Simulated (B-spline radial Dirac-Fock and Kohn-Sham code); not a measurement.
**Scattering functions of Ta⁴⁰⁺**

System: tantalum as Ta⁴⁰⁺, 1s2 2s2 2p6 3s2 3p6 3d10 4s2 4p3.

Input file task.json (cfg lists n, l and occupation; rrms is the nuclear radius in fm):

```json
{"items": [{
  "Z": 73,
  "q": 40,
  "cfg": [[1, 0, 2], [2, 0, 2], [2, 1, 6], [3, 0, 2], [3, 1, 6], [3, 2, 10], [4, 0, 2], [4, 1, 3]],
  "A": 181,
  "rrms": 5.3507,
  "do": ["scatter"],
  "s": [0.0, 0.1, 0.12, 0.15, 0.18, 0.23, 0.28, 0.34, 0.42, 0.52, 0.64, 0.78, 0.96, 1.18, 1.45, 1.79, 2.2, 2.7, 3.32, 4.08, 5.01, 6.16, 7.58],
  "pz": [0, 0.1, 0.2, 0.3, 0.4, 0.5, 0.6, 0.8, 1.0, 1.2, 1.4, 1.6, 1.8, 2.0, 2.5, 3.0, 4.0, 5.0, 7.0, 10.0, 15.0, 20.0, 30.0, 40.0, 60.0, 100.0],
  "hv_scatter": [1000, 2000, 8047.8, 10000, 17479.3, 30000, 50000, 200000]
}]}
```

Launch: `python xray_run.py task.json out`

Calculated with a B-spline atomic structure program, using relativistic Hartree-Fock (Dirac-Fock) wave functions, averaged over the configuration. f₀ is the Fourier transform of the spherical electron density, S the Waller-Hartree incoherent function, and s = sin θ/λ. The electron scattering factor follows from the Mott-Bethe formula f_e = 0.023934 Å⁻¹·(Z − f₀)/s².

```
s (Å⁻¹)      f₀       S  f_e (Å)
      0  33.000   0.000        –
    0.1  32.870   0.136   96.047
   0.12  32.813   0.195   66.793
   0.15  32.709   0.303   42.858
   0.18  32.583   0.434   29.856
   0.23  32.325   0.698   18.403
   0.28  32.009   1.017   12.514
   0.34  31.559   1.462    8.580
   0.42  30.851   2.144    5.719
   0.52  29.819   3.098    3.822
   0.64  28.415   4.326    2.605
   0.78  26.638   5.781    1.824
   0.96  24.287   7.579    1.265
   1.18  21.524   9.587    0.885
   1.45  18.514  11.772    0.620
   1.79  15.376  14.172    0.430
    2.2  12.355  16.656    0.300
    2.7   9.509  19.221    0.208
   3.32   7.117  21.837    0.143
   4.08   5.547  24.309    0.097
   5.01   4.598  26.478    0.065
   6.16   3.726  28.313    0.044
   7.58   2.760  29.764    0.029
```

f₀ starts at the number of electrons, 33, and has fallen to half at s ≈ 1.67 Å⁻¹. The sum of ⟨r²⟩ over the electrons is 1.767 bohr². For an ion f_e diverges as s goes to zero, because of the net charge.
